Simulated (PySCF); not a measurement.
Finite-field polarisability of P (phosphorus, neutral)

[Ne] 3s2 3p3, high-spin 4S determinant. Computed with PySCF 2.14 in aug-cc-pVTZ-DK (6s5p3d2f, 50 functions), with scalar relativity by spin-free X2C-1e. Frozen: [Ne]. Energy changes in a uniform field (μhartree):

```tsv
axis	F (au)	HF	MP2	CCSD	CCSD(T)
x	0.0028	-99.475	-98.130	-97.865	-98.098
x	0.0056	-398.136	-392.767	-391.705	-392.641
```

Problem. Derive α along x at CCSD(T) from the two fields.

Solution. With ΔE = −αF²/2 − γF⁴/24, α = −(16 ΔE(F) − ΔE(2F))/(6F²) = 25.02 bohr³.

Problem. And the mean polarisability at each level?

Solution. HF 25.37, MP2 25.03, CCSD 24.96, CCSD(T) 25.02 bohr³. Reference: 25 ± 1 bohr³ (recommended; Schwerdtfeger and Nagle, table of static dipole polarizabilities (2023 update)).
